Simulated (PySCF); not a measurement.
**Calculated NMR data**

[PySCF: σ from GIAO-PBE0/pcSseg-1; coordinates at the GFN2-xTB level; non-relativistic Hamiltonian; one averaged value for each set of equivalent atoms; gas phase; one conformer]

References, each an isolated molecule treated in the same way: TMS for ¹H, ¹³C. Splittings of carbon signals by F and P are missing where no couplings were computed. Where no couplings were computed, multiplicities follow the n + 1 count of equivalent neighbours, and m marks all less simple cases (inequivalent or close neighbours, rings, F or P nearby). Shifts are as computed. Against solution values, carbons near 30 ppm lie about +3 ppm off and those near 130 ppm about +5 ppm; carbons on Cl a further +6 ppm. Of 1211 compounds with measured shifts, 218 miss one by over three times the rms of a fit or turn the order of signals round; such compounds aren't used in these exercises. Carbons bonded to Cl come out too deshielded. OH and NH positions are gas-phase values without hydrogen bonding to other molecules.

**1.** `COCOC(=O)OC`, C4H8O4. ¹H NMR (600 MHz, computed): δ 5.42 (s, 2H), 3.88 (s, 3H), 3.67 (s, 3H). ¹³C{¹H} NMR (computed): δ 161.0 (C), 99.1 (CH2), 59.3 (CH3), 56.1 (CH3).

**2.** SMILES O=C(Cl)CCC(F)(F)F, C4H4ClF3O. ¹H NMR (600 MHz, computed): δ 3.08 (t, 2H), 2.46 (m, 2H). ¹³C{¹H} NMR (computed): δ 183.7 (C), 135.0 (C), 42.8 (CH2), 33.3 (CH2).

**3.** SMILES [H]/N=C\[C@H]([SiH3])C#C[SiH2]F, C4H8FNSi2. ¹H NMR (600 MHz, computed): δ 11.74 (br s, 1H), 7.77 (d, 1H), 5.27 (m, 1H), 5.20 (m, 1H), 4.00 (d, 3H), 3.05 (m, 1H). ¹³C{¹H} NMR (computed): δ 167.1, 113.2, 92.8, 29.4.

Time and hardware: 3 timed runs behind this (PBE0/pcSseg-1 NMR shielding; inputs of 13 to 16 atoms) took 26 to 67 s of wall time each, on one thread of Arm Neoverse N1 or Arm Neoverse V1 (where recorded). Some hosts were shared with other jobs.
